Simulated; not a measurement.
Reaction (ligand exchange at the Si–C bond): `[NH2][Al]([OH])[CH2][SiH3]` + `[NH2][Sn][OH]` → `[NH2][Sn][O][SiH3]` + `[CH3][Al]([NH2])[OH]`

Program: an electronic-structure code. Geometries: PBE0-D4/def2-TZVP. ΔE: electronic, gas phase. CBS: MP2 limit from def2 TZ/QZ plus the TZ coupled-cluster correction, frozen cores. Functionals use def2-TZVPP. Elements past krypton have def2 core potentials. For Sn outer-core shells are correlated without core-valence functions, which leaves a few kJ/mol of doubt a bond. Each species was taken in one conformer, which may not be the lowest.

Is it downhill or uphill in electronic energy at CCSD(T)/CBS, and by how much? (Best estimate.)

The program gave: Downhill: ΔE = -24.0 kcal/mol.

What do these levels give: revPBE-D4, r2SCAN-D4, PBE0-D4, r2SCANh-D4, PBE-QIDH, revPBE, BHLYP, CCSD/def2-SVP, CCSD(T)/def2-SVP, HF/def2-TZVPP, MP2/def2-TZVPP, SCS-MP2/def2-QZVPP? (Estimate.)

The calculation gave: revPBE-D4 -20.6, r2SCAN-D4 -23.1, PBE0-D4 -21.8, r2SCANh-D4 -23.3, PBE-QIDH -23.2, revPBE -20.6, BHLYP -26.5, CCSD/def2-SVP -24.4, CCSD(T)/def2-SVP -24.0, HF/def2-TZVPP -28.7, MP2/def2-TZVPP -24.2, SCS-MP2/def2-QZVPP -25.4 kcal/mol.

Largest T1 diagnostic among the species: 0.017.

Leaving LDA and LC-ωPBE aside and taking each functional with its dispersion term where it has one, the values, not all of them listed here, spread over 6.1 kcal/mol, from BHLYP-D4 to revPBE-D4. From BLYP to BHLYP (50 % exact exchange), in def2-TZVPP and without D4, ΔE moves by −2.3 kcal/mol. In def2-TZVPP, CCSD(T) changes the Hartree–Fock value by +4.6 kcal/mol (the triples alone add +0.6 kcal/mol) and MP2 changes it by +4.4 kcal/mol.

Wall times of runs on species here (6 to 13 atoms): revPBE-D4/def2-TZVPP single point (4 runs), 0.75 to 2.6 s each; PBE0-D4/def2-TZVPP single point (4 runs), 0.95 to 4 s each; r2SCANh-D4/def2-TZVPP single point (4 runs), 1.7 to 7 s each; PBE0-D4/def2-TZVP vibrational analysis (4 runs), 26 s to 3.4 min each. They ran on 2 to 4 threads of Arm Neoverse V1 or Arm Neoverse V2 (where recorded). Some hosts were shared, and the program was a development build.
